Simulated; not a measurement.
The potassium ion K+, configuration [Ne] 3s1.5 3p6 4p0.5 (fractional occupations, a model configuration). All-electron calculation, non-relativistic Kohn-Sham, HCTH/407, spin-unpolarised, spherical densities, point nucleus. Program: a radial shooting solver on a logarithmic mesh with Libxc functionals.

Unscreened Slater integrals over Kohn-Sham orbitals (eV). Empty in this configuration: 4s.

F0(4p,4p): 5.0636
F2(4p,4p): 2.6784
F0(4p,3p): 6.6022
F2(4p,3p): 1.2270
G0(4p,3p): 0.32020
G2(4p,3p): 0.36994
F0(4p,3s): 6.6525
G1(4p,3s): 0.40622
F0(4p,2p): 7.0620
F2(4p,2p): 0.35484
G0(4p,2p): 0.12730
G2(4p,2p): 0.13313
F0(4p,4s): 5.5625
G1(4p,4s): 3.5560
F0(3p,3p): 17.800
F2(3p,3p): 8.9571
F0(3p,3s): 18.632
G1(3p,3s): 12.393
F0(3p,2p): 24.265
F2(3p,2p): 4.3348
G0(3p,2p): 1.6945
G2(3p,2p): 1.7262
F0(3p,4s): 8.0077
G1(3p,4s): 0.56299
F0(3s,3s): 19.588
F0(3s,2p): 26.047
G1(3s,2p): 1.9884
F0(3s,4s): 8.0800
G0(3s,4s): 0.37368
F0(2p,2p): 71.128
F2(2p,2p): 33.226
F0(2p,4s): 8.6362
G1(2p,4s): 0.18122
F0(4s,4s): 6.2956

Derived for the open shells (J is the average intra-shell exchange parameter used in DFT+U). 4p: J = F2/5 = 0.5357 eV.

The run behind this needed 0.07 s of wall time on one thread (processor not recorded).
